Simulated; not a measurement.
A set of 12 reactions (substitution), with CCSD(T)/CBS values in kJ/mol:

```json
{"reaction": "`NC[TeH]` + CH₃OH → `COCN` + H₂Te", "ΔE": "8.2"}
{"reaction": "`CCCN` + H₂Se → `NC[SeH]` + `CC`", "ΔE": "12.3"}
{"reaction": "`C#CCC#N` + `[OH][SbH2]` → `C#C[O][SbH2]` + `CC#N`", "ΔE": "32.6"}
{"reaction": "`[SiH3]OCCCl` + `BO` → `BOCO[SiH3]` + `CCl`", "ΔE": "29.2"}
{"reaction": "`BC(F)[SiH2]F` + `C#CO` → `BC(F)OC#C` + `F[SiH3]`", "ΔE": "68.7"}
{"reaction": "`C[CH2][Al]([OH])[Cl]` + `COC(=O)O` → `CCOC(=O)OC` + `[OH][AlH][Cl]`", "ΔE": "62.8"}
{"reaction": "`N#CC[SeH]` + `C=N` → `C=NC[SeH]` + `C#N`", "ΔE": "28.7"}
{"reaction": "`FCO[SiH2][SeH]` + `CN[SiH3]` → `CN([SiH3])CF` + `O[SiH2][SeH]`", "ΔE": "-26.1"}
{"reaction": "`BNC(C)F` + CH₃NH₂ → `CNC(C)F` + `BN`", "ΔE": "-18.6"}
{"reaction": "`[NH2][GeH2][CH2]F` + `N=CO` → `N=COCF` + `[NH2][GeH3]`", "ΔE": "52.1"}
{"reaction": "`CC[Si]1(F)C=N1` + `[NH2][GeH3]` → `CC[NH][GeH3]` + `F[SiH]1C=N1`", "ΔE": "75.4"}
{"reaction": "`CCC(C)CC(C)C` + `[OH][AlH][Cl]` → `C[O][AlH][Cl]` + `CC(C)CC(C)C`", "ΔE": "58.3"}
```

Gas-phase electronic energies from the program, PBE0-D4/def2-TZVP geometries. CBS: MP2 limit from def2 TZ/QZ plus the TZ coupled-cluster correction, frozen cores. This one scheme is used for every species. Functionals use def2-TZVPP. B3LYP here is the variant with VWN-RPA as its local correlation; programs differ in this. Elements past krypton have def2 core potentials. For Ge, Sb, Se, Te outer-core shells are correlated without core-valence functions, which leaves a few kJ/mol of doubt a bond. Scalar relativity is left out up to krypton. Each species was taken in one conformer, which may not be the lowest.

Give the mean, mean absolute and largest difference (level minus CCSD(T)/CBS, kJ/mol) for: r2SCAN-D4, B3LYP-D4, ωB97X-V, ωB97M-V, B2PLYP, r2SCAN, HF/def2-TZVPP, MP2/def2-TZVPP, CCSD(T)/def2-TZVPP, HF/def2-QZVPP, SCS-MP2/def2-QZVPP, HF/CBS(def2), MP2/CBS(def2), CCSD/CBS(def2). (An estimate is asked.)

The calculation gave: 
```csv
level,mean,mean absolute,largest
r2SCAN-D4,-3.1,5.7,-18.4
B3LYP-D4,-4.4,5.7,-19.3
ωB97X-V,-4.2,5.7,-14.7
ωB97M-V,-1.8,4.2,-11.7
B2PLYP,-3.5,4.6,-11.0
r2SCAN,-3.1,5.9,-18.2
HF/def2-TZVPP,-7.5,12.4,-22.7
MP2/def2-TZVPP,0.1,2.0,3.6
CCSD(T)/def2-TZVPP,-2.4,2.9,-9.1
HF/def2-QZVPP,-7.5,12.5,-22.7
SCS-MP2/def2-QZVPP,-0.8,1.7,-6.8
HF/CBS(def2),-7.5,12.5,-22.7
MP2/CBS(def2),2.5,4.0,8.5
CCSD/CBS(def2),0.2,0.9,2.0
```

The largest T1 diagnostic in the set is 0.015, for `C#C[O][SbH2]` (customary mark 0.02).

CCSD(T)/CBS is a level of theory with its own doubt, and the functionals carry their triple-zeta basis error, so these figures describe this set and don't rank the functionals.

Wall times of runs on species here (3 to 26 atoms): PBE0-D4/def2-TZVPP single point (46 runs), 0.25 to 8.5 s each on 2 to 6 threads, plus one NVIDIA H100 GPU for 3 of the runs; B97M-V/def2-TZVPP single point (39 runs), 0.85 to 13 s each on 2 to 6 threads, plus one NVIDIA H100 GPU for 2 of the runs; PBE0-D4/def2-TZVP relaxation (46 runs), 1.3 to 85 s each on 2 to 6 threads, plus one NVIDIA H100 GPU for 4 of the runs; PBE0-D4/def2-TZVP vibrational analysis (37 runs), 1.5 s to 3.2 min each on 2 to 4 threads, plus one NVIDIA H100 GPU for one of the runs. They ran on various AMD EPYC, Arm Neoverse and Intel Xeon processors (where recorded). Some hosts and some GPUs were shared, so the times are rough. The program was a development build.
